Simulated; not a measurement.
The aim was a calculation of C₃H₃, doublet, at a GFN2-xTB geometry with B3LYP/def2-SVP.

The program was given this input:
Input:
```yaml
crystal:
  periodic: [false, false, false]
  atoms:
    - {symbol: C, position_ang: [1.30815180, -0.19129891, 0.14654059]}
    - {symbol: C, position_ang: [0.10901014, -0.01594121, 0.01221143]}
    - {symbol: C, position_ang: [-1.22056561, 0.17849066, -0.13672909]}
    - {symbol: H, position_ang: [2.33913641, -0.34206600, 0.26203260]}
    - {symbol: H, position_ang: [-1.59247811, 1.02636034, -0.68281534]}
    - {symbol: H, position_ang: [-1.92623626, -0.51179755, 0.28864513]}
basis:
  gaussian:
    orbitals: def2-SVP
hamiltonian:
  xc: b3lyp
magnetization: {spin_polarized: true, initial_magnetization: 1}
accuracy: tight
```

What the program printed (banner, timings and long lists left out):

```
Error: YAML parse error: error: line 16 column 1: unknown variant `tight`, expected one of low, medium, high
  --> <input>:16:1
   |
14 |   xc: b3lyp
15 | magnetization: {spin_polarized: true, initial_magnetization: 1}
16 | accuracy: tight
   | ^ unknown variant `tight`, expected one of low, medium, high
```

Problem. Diagnose this run.

Solution. accuracy has a value that isn't offered. The program stops before any SCF cycle: `Error: YAML parse error: error: line 16 column 1: unknown variant 'tight', expected one of low, medium, high`. Mend: low, medium or high.
```diff
 magnetization: {spin_polarized: true, initial_magnetization: 1}
-accuracy: tight
```
The mended run converges to -115.91774 Eh.
